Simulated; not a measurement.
`NBCF` + `[AlH2][GeH3]` → `FC[BH][GeH2][AlH2]` + NH₃  (formal exchange of groups at a B–N bond)

Gas-phase electronic energies from the program, PBE0-D4/def2-TZVP geometries. CCSD(T)/CBS adds triple-zeta CCSD(T) − MP2 to the extrapolated MP2 energy (def2 sets, frozen cores). This one scheme is used for every species. DFT in def2-TZVPP. B3LYP here is the variant with VWN-RPA as its local correlation; programs differ in this. For Ge outer-core shells are correlated without core-valence functions, which leaves a few kJ/mol of doubt a bond. Scalar relativity is left out up to krypton. Each species was taken in one conformer, which may not be the lowest.

```json
{"level": "PBE0-D4", "ΔE (kJ/mol)": "143.1"}
{"level": "B3LYP-D4", "ΔE (kJ/mol)": "150.2"}
{"level": "PBE", "ΔE (kJ/mol)": "142.3"}
{"level": "HF/def2-TZVPP", "ΔE (kJ/mol)": "161.1"}
{"level": "MP2/def2-TZVPP", "ΔE (kJ/mol)": "145.9"}
{"level": "SCS-MP2/def2-TZVPP", "ΔE (kJ/mol)": "149.4"}
{"level": "MP2/def2-QZVPP", "ΔE (kJ/mol)": "143.8"}
{"level": "HF/CBS(def2)", "ΔE (kJ/mol)": "161.9"}
```

**Question.** What does CCSD(T)/CBS give? (Estimate.)

**Answer.** The calculation gave: +141.3 kJ/mol. The listed levels differ from it by 1.8, 8.9, 1.0, 19.8, 4.6, 8.1, 2.5, 20.6 kJ/mol.

Largest T1 diagnostic among the species: 0.013.

The D4 term adds −4.3 kJ/mol with B3LYP and −2.7 kJ/mol with PBE0; it sums over pairs of atoms, weighted by their polarisabilities, and B3LYP, whose exchange is more repulsive, gets the larger term. From PBE to PBE0 (25 % exact exchange), in def2-TZVPP and without D4, ΔE moves by +3.5 kJ/mol. In def2-TZVPP, CCSD(T) changes the Hartree–Fock value by −15.6 kJ/mol (the triples alone add −1.8 kJ/mol) and MP2 changes it by −15.1 kJ/mol.

CCSD(T)/CBS has its own doubt, a few kJ/mol and more with outer-core shells, so smaller differences from it don't rank the levels.

Wall times of runs on species here (4 to 12 atoms): PBE0-D4/def2-TZVPP single point (4 runs), 0.46 to 4.7 s each on 2 to 4 threads; CCSD(T)/def2-QZVPP single point, 10 s on 2 threads; MP2/def2-QZVPP single point (3 runs), 7.5 to 48 s each on 2 to 4 threads; CCSD(T)/def2-TZVPP single point (4 runs), 1.6 s to 7 min each on 2 to 4 threads. They ran on AMD EPYC 7R13 or Arm Neoverse V1 (where recorded). Some hosts were shared, and the program was a development build.
